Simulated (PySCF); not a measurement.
**Radial density of At²⁺ (astatine, charge +2)**

r2SCAN, [Xe] 4f14 5d10 6s2 6p3, high-spin 4S determinant. All numbers are calculated (PySCF 2.14, the spin-free X2C one-electron Hamiltonian (Gaussian nucleus), in x2c-QZVPPall (16s10p9d6f1g, 142 functions)).

```json
{"r (bohr)": "0.0172", "4πr²ρ (e/bohr)": "106.5", "4πr²(ρα − ρβ)": "0.0251"}
{"r (bohr)": "0.0290", "4πr²ρ (e/bohr)": "126.6", "4πr²(ρα − ρβ)": "0.0464"}
{"r (bohr)": "0.0488", "4πr²ρ (e/bohr)": "162.6", "4πr²(ρα − ρβ)": "0.0175"}
{"r (bohr)": "0.0821", "4πr²ρ (e/bohr)": "126.8", "4πr²(ρα − ρβ)": "0.0098"}
{"r (bohr)": "0.138", "4πr²ρ (e/bohr)": "152.9", "4πr²(ρα − ρβ)": "0.0664"}
{"r (bohr)": "0.232", "4πr²ρ (e/bohr)": "88.60", "4πr²(ρα − ρβ)": "0.0485"}
{"r (bohr)": "0.390", "4πr²ρ (e/bohr)": "95.91", "4πr²(ρα − ρβ)": "0.0308"}
{"r (bohr)": "0.657", "4πr²ρ (e/bohr)": "33.23", "4πr²(ρα − ρβ)": "0.3766"}
{"r (bohr)": "1.10", "4πr²ρ (e/bohr)": "18.11", "4πr²(ρα − ρβ)": "-0.0855"}
{"r (bohr)": "1.86", "4πr²ρ (e/bohr)": "4.993", "4πr²(ρα − ρβ)": "1.7031"}
{"r (bohr)": "3.13", "4πr²ρ (e/bohr)": "0.9397", "4πr²(ρα − ρβ)": "0.7470"}
{"r (bohr)": "5.26", "4πr²ρ (e/bohr)": "0.01691", "4πr²(ρα − ρβ)": "0.0162"}
```

Densities and radii are taken from the X2C orbitals without a picture-change correction, which distorts them close to the nucleus.

Spin-orbit coupling, which splits the p, d and f shells strongly at this Z, is absent. Spin-orbit coupling is strong in this species (close to jj coupling), so the high-spin LS determinant is a model state, not a physical level.

Problem. Where is the radial spin density 4πr²(ρα − ρβ) most negative, and why is it negative at all?

Solution. Around r = 1.10 bohr, down to -0.0855 e/bohr: exchange with the open shell polarises the paired shells in an unrestricted calculation.
